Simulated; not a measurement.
Results of a calculation; reference values are marked as such.
Cm24.2+, configuration [Kr] 4d10 4f14 5s2 5p5.8 5d4 (fractional occupations, a model configuration). Code: a radial shooting solver on a logarithmic mesh with Libxc functionals. Model: scalar-relativistic Kohn-Sham, PBE, spin-unpolarised, spherical densities, finite nucleus; Fermi nuclear charge, rms radius 5.8153 fm.

Radial electron density D(r) = 4 pi r^2 rho(r):

r (bohr)   D(r) (e/bohr)
0.0007777          20.11
0.0008839          23.69
0.001013           28.10
0.00116            33.18
0.001319           38.65
0.001511           45.24
0.001717           52.18
0.001967           60.35
0.002236           68.74
0.002562           78.31
0.002935           88.39
0.003336           98.09
0.003821           108.3
0.004343           117.4
0.004976           126.1
0.005701           133.2
0.006479           137.9
0.007423           140.5
0.008437           140.3
0.009666           137.7
0.01107            133.2
0.01259            128.4
0.01442            124.2
0.01639            122.9
0.01878            126.0
0.02134            134.0
0.02445            147.5
0.02801            164.0
0.03184            178.7
0.03648            189.0
0.04146            190.5
0.0475             182.6
0.05441            168.4
0.06185            155.8
0.07085            150.5
0.08053            156.6
0.09226            171.1
0.1049             183.0
0.1201             182.6
0.1376             164.9
0.1564             139.8
0.1792             119.1
0.2037             115.1
0.2334             124.7
0.2674             133.6
0.3039             128.3
0.3482             106.1
0.3957             78.86
0.4533             55.41
0.5194             42.35
0.5903             35.89
0.6763             29.19
0.7686             20.92
0.8806             11.90
1.001              5.575
1.147              1.915
1.314             0.4874
1.493            0.09874
1.711            0.01252
1.944           0.001211

D(r) has 4 maxima, at r = 0.00785, 0.0398, 0.112, 0.274 bohr, and minima at 0.0161, 0.0703, 0.197 bohr, inside which lie 1.83, 10.77, 30.25 electrons.

Time and hardware: the calculation behind this needed 0.18 s of wall time on one thread (processor not recorded).
